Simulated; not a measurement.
Cost and result for the atomization energy of C3H5B, SMILES `B1C=CC1` (9 atoms, 9 bonds).

```xyz
9

B     0.8347    0.5631   -0.1083
C     0.8146   -0.8149    0.4836
C    -0.4596   -0.7105    0.0158
C    -0.7396    0.7612    0.0468
H     1.6081    1.0734   -0.8612
H     1.4181   -1.6960    0.6428
H    -1.0635   -1.4694   -0.4845
H    -1.3397    1.1871   -0.7570
H    -1.0732    1.1060    1.0220
```

The species carries charge 0 and has multiplicity 1. Geometry: relaxed with PBE0-D4/def2-TZVP. Program: an electronic-structure code. All runs use 2 threads of an Arm Neoverse V1 on a shared host. Times are those of one run each, without the atoms' runs, and a repeat can differ threefold. Electronic energies, without spin–orbit coupling; frozen cores. CCSD(T)/CBS adds CCSD(T) − MP2 in def2-TZVPP to the MP2 limit, and its time is that of the two runs behind it. T1 = 0.011. HSE06 is the plane-wave form, built on full-range PBE exchange.

CCSD(T)/CBS is a level of theory with its own doubt, some kJ/mol a heavy atom from the limit and from the frozen cores, so smaller differences don't rank the functionals.

```csv
level,functions,wall time
revPBE-D4/def2-TZVPP,194,2 s
PBE-D4/def2-TZVPP (with forces),194,2.6 s
PBE0-D4/def2-TZVPP,194,2.7 s
BHLYP-D4/def2-TZVPP,194,2.8 s
CCSD(T)/def2-SVP,81,3.2 s
HSE06-D4/def2-TZVPP,194,3.4 s
r2SCANh-D4/def2-TZVPP,194,4.7 s
r2SCAN-D4/def2-TZVPP (with forces),194,5 s
PBE-QIDH/def2-TZVPP,194,6 s
ωB97X-V/def2-TZVPP,194,9 s
MP2/def2-QZVPP,378,21 s
CCSD(T)/def2-TZVPP,194,50 s
CCSD(T)/CBS(def2),–,71 s
```

(1) What atomization energy does each give, and how far from CCSD(T)/CBS? (Estimate.)

## Answers

(1) The calculation gave: 
```tsv
level	atomization (kcal/mol)	difference from CCSD(T)/CBS	per bond
revPBE-D4/def2-TZVPP	899.4	8.6	1.0
PBE-D4/def2-TZVPP (with forces)	921.5	30.7	3.4
PBE0-D4/def2-TZVPP	908.3	17.5	1.9
BHLYP-D4/def2-TZVPP	873.1	-17.7	-2.0
CCSD(T)/def2-SVP	861.3	-29.5	-3.3
HSE06-D4/def2-TZVPP	908.9	18.1	2.0
r2SCANh-D4/def2-TZVPP	897.8	7.0	0.8
r2SCAN-D4/def2-TZVPP (with forces)	902.1	11.3	1.3
PBE-QIDH/def2-TZVPP	899.7	8.9	1.0
ωB97X-V/def2-TZVPP	896.2	5.4	0.6
MP2/def2-QZVPP	901.7	10.9	1.2
CCSD(T)/def2-TZVPP	871.4	-19.4	-2.2
CCSD(T)/CBS(def2)	890.8	0.0	0.0
```

From r2SCAN to r2SCAN0 (25 % exact exchange), in def2-TZVPP and without D4, the atomization energy moves by −10.4 kcal/mol: exact exchange takes away binding that semilocal exchange gives to molecules. In def2-TZVPP, CCSD(T) changes the Hartree–Fock value by +195.9 kcal/mol (the triples alone add +13.7 kcal/mol) and MP2 changes it by +214.8 kcal/mol; breaking electron pairs costs correlation energy, which Hartree–Fock lacks. The D4 term adds +5.3 kcal/mol with B3LYP and +2.7 kcal/mol with PBE0; it sums over pairs of atoms, weighted by their polarisabilities, and B3LYP, whose exchange is more repulsive, gets the larger term.

B3LYP here is the variant with VWN-RPA as its local correlation; programs differ in this.
